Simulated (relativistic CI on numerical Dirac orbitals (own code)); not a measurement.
Method of calculation: Dirac-Coulomb-Breit CI, KLI orbitals optimised for each configuration, QED by a radiative potential, unscaled Slater integrals (own radial code, finite nucleus).

The strongest absorption lines from the ground level of an ion, among the configurations computed and to levels below about 341 eV (vacuum wavelength in nm, gf): 3.9660 (15), 3.9785 (8), 3.9785 (18), 3.9946 (0.48), 4.1371 (0.58), 4.9615 (2.1), 4.9939 (0.75), 4.9979 (1.6).

(1) Which ion is it?
A. Nh XLI
B. Mt XXXVII
C. Ts XLIII
D. Ts XLV

Answers

(1) D. Ts XLV has 73 electrons and the ground level 5s2.5p6.5d5 2D_5/2; the strongest line goes to 5s2.5p6.5d4.5f 2F°_7/2. The pattern of lines fixes the number of electrons, and along that sequence the line energies rise steadily with the charge (about as its square where n changes within one kind of shell, about linearly where n is kept but much faster in heavy ions where fine structure, which grows about as Z⁴, sets the gap, and irregularly where shells cross), which fixes Z. Configurations outside the model, such as inner-shell arrays, can give stronger lines. At this charge energies of transitions that change n are usually good to better than 1 %, and those within a shell (Δn = 0) to a few per cent.

LS names give the leading component of a level, which can be under half, so a name can repeat, a term be missing and a line seem to break the LS rules.

Run time: the run behind this needed 1.7 s (wall time) on one thread of Intel Xeon Platinum 8375C (Ice Lake). The host was shared with other jobs, which can slow a run.
